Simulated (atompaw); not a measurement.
# Pseudopotential generation for chlorine: PAW (atompaw), LDA (PW92), non-relativistic.

atompaw 4.2.0.5 input, output lines left out:

```
Cl 17
LDA-PW loggrid 1500 logderivrange -4 5 226
3 3 0 0 0 0
3 1 4.5
0 0 0
c
c
v
c
v
2
1.40 1.30 1.15 0.95
y
0.15
n
y
1.1
n
y
0.1
y
0.45
n
bloechl sinc
3 0 vpsmatchnc
```

(1) Does the generator finish with these settings?

## Answers

(1) No. atompaw 4.2.0.5 stopped with "atompaw: The overlap operator has at least one negative eigenvalue!": the overlap operator built from these waves and projectors is not positive definite.

Run time: the atompaw run behind this lasted 0.25 s of wall time on one thread (processor not recorded).
